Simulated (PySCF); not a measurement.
CH3 (SMILES [CH3]), doublet, geometry from GFN2-xTB.

PySCF was given this input:
```python
from pyscf import gto, scf, dft

mol = gto.Mole()
mol.atom = '''
    C     0.000000   -0.000000    0.000000
    H    -0.028276    1.067041   -0.007283
    H     0.938235   -0.509006    0.007484
    H    -0.909960   -0.558035   -0.000202
'''
mol.basis = 'sto-3g'
mol.charge = 0
mol.spin = 1
mol.verbose = 4
mol.build()

mf = dft.UKS(mol)
mf.xc = 'b3lyp5'
mf = mf.density_fit(auxbasis='def2-universal-jkfit')
mf.kernel()
```

### Question
Give the dipole moment at the level PySCF with DF-B3LYP5/STO-3G.

### Answer
0.00 D

### Question
Predict the HOMO energy from DF-B3LYP5/STO-3G.

### Answer
-4.41 eV

### Question
What nuclear repulsion energy does DF-B3LYP5/STO-3G give?

### Answer
9.7820 Eh

### Question
Give the number of basis functions at the level DF-B3LYP5/STO-3G.

### Answer
8

These values belong to the state on which the SCF converged, which isn't shown to be the lowest.
